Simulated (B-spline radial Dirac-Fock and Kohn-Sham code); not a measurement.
## Photoelectron lines of Cm at 10700 eV

System: atomic curium in the configuration [Rn] 5f7 6d1 7s2.

Calculated with a radial B-spline solver, using independent-particle photoionisation in a Dirac-Hartree-Slater potential with a Latter tail, all multipoles, thresholds from Dirac-Fock ΔSCF. The asymmetry parameter β is from the dipole term alone. Kinetic energies are from the vacuum level. Open shells are spread statistically over j, without multiplet splitting.

| subshell | electrons | binding (eV) | kinetic (eV) | σ (kb) | β |
| --- | --- | --- | --- | --- | --- |
| 3s | 2 | 6354.1 | 4345.9 | 4.88 | 1.76 |
| 3p1/2 | 2 | 5955.4 | 4744.6 | 7.30 | 1.56 |
| 3p3/2 | 4 | 4855.5 | 5844.5 | ? | ? |
| 3d3/2 | 4 | 4235.7 | 6464.3 | 11.0 | 1.33 |
| 3d5/2 | 6 | 4020.7 | 6679.3 | 13.9 | 1.24 |
| 4s | 2 | 1700.2 | 8999.8 | 1.55 | 1.79 |
| 4p1/2 | 2 | 1517.6 | 9182.4 | 2.04 | 1.67 |
| 4p3/2 | 4 | 1222.1 | 9477.9 | 3.66 | 1.76 |
| 4d3/2 | 4 | 933.0 | 9767.0 | 2.43 | 1.41 |
| 4d5/2 | 6 | 879.5 | 9820.5 | 3.06 | 1.24 |
| 4f5/2 | 6 | 497.0 | 10203.0 | 0.469 | 0.85 |
| 4f7/2 | 8 | 483.0 | 10217.0 | 0.558 | 0.81 |
| 5s | 2 | 398.2 | 10301.8 | 0.431 | 1.80 |
| 5p1/2 | 2 | 323.1 | 10376.9 | 0.523 | 1.68 |
| 5p3/2 | 4 | 250.7 | 10449.3 | 0.906 | 1.78 |
| 5d3/2 | 4 | 138.0 | 10562.0 | 0.502 | 1.41 |
| 5d5/2 | 6 | 127.1 | 10572.9 | 0.623 | 1.23 |
| 5f5/2 | 3 | 10.49 | 10689.5 | 0.0283 | 0.84 |
| 5f7/2 | 4 | 9.10 | 10690.9 | 0.0328 | 0.80 |
| 6s | 2 | 63.86 | 10636.1 | 0.0903 | 1.80 |
| 6p1/2 | 2 | 39.50 | 10660.5 | 0.0931 | 1.68 |
| 6p3/2 | 4 | 27.24 | 10672.8 | 0.143 | 1.78 |
| 6d3/2 | 0.4 | 4.52 | 10695.5 | 0.00324 | 1.42 |
| 6d5/2 | 0.6 | 4.23 | 10695.8 | 0.00348 | 1.23 |
| 7s | 2 | 5.59 | 10694.4 | 0.00849 | 1.80 |

Task: What are σ and β for 3p3/2?

Result: σ = 14.1 kb, the largest of all subshells and 21 % of the total, and β = 1.65.

Run: 9.3 s of CPU time on 1 thread of Intel(R) Xeon(R) 6975P-C (shared host), peak memory 0.50 GiB.
